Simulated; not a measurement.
Reactions of C2H5Br, SMILES `CCBr`.

Gas-phase electronic energies from the program, PBE0-D4/def2-TZVP geometries. CBS: MP2 limit from def2 TZ/QZ plus the TZ coupled-cluster correction, frozen cores. This one scheme is used for every species. Functionals use def2-TZVPP. For Br, Ga, Se outer-core shells are correlated without core-valence functions, which leaves a few kJ/mol of doubt a bond. Scalar relativity is left out up to krypton. One conformer a species, not always the lowest. Close contacts that the SMILES don't draw, and that count in the energies: Br···Ga 2.83 Å in `[CH3][GaH][CH2]Br`.

| reaction | HF/CBS(def2) (kJ/mol) | r2SCAN-D4 (kJ/mol) | MP2/CBS(def2) (kJ/mol) | ωB97X-V (kJ/mol) |
| --- | --- | --- | --- | --- |
| `CCBr` + H₂O → ethanol + HBr | 26 | 34 | 50 | 31 |
| `CCBr` + `[CH3][GaH2]` → `[CH3][GaH][CH2]Br` + CH₄ | -23 | -45 | -51 | -36 |
| `CCBr` + `C[SeH]` → `CC[Se]C` + HBr | 1 | -8 | -14 | -8 |
| `CCBr` + H–F → `FCBr` + CH₄ | 36 | 36 | 65 | 39 |
| `CCBr` + `CCCO` → `CCCOC` + `CBr` | 36 | 43 | 52 | 41 |
| `CCBr` + `C=C(N)O` → `C=C(O)NC` + `CBr` | 30 | 31 | 34 | 28 |

(1) Give the CCSD(T)/CBS values in the same order. (Estimate.)

Largest T1 diagnostic: 0.012, for `[CH3][GaH2]`.

Answers

(1) Computed: 41, -48, -11, 56, 48, 32 kJ/mol.

Wall-clock times of runs on species here (2 to 15 atoms): PBE0-D4/def2-TZVPP single point (16 runs), 0.15 to 4.7 s each; PBE0-D4/def2-TZVP vibrational analysis (15 runs), 0.8 s to 3.7 min each. They ran on 2 to 4 threads of various AMD EPYC and Arm Neoverse processors (where recorded). Some hosts were shared with other jobs. The program was a development build.
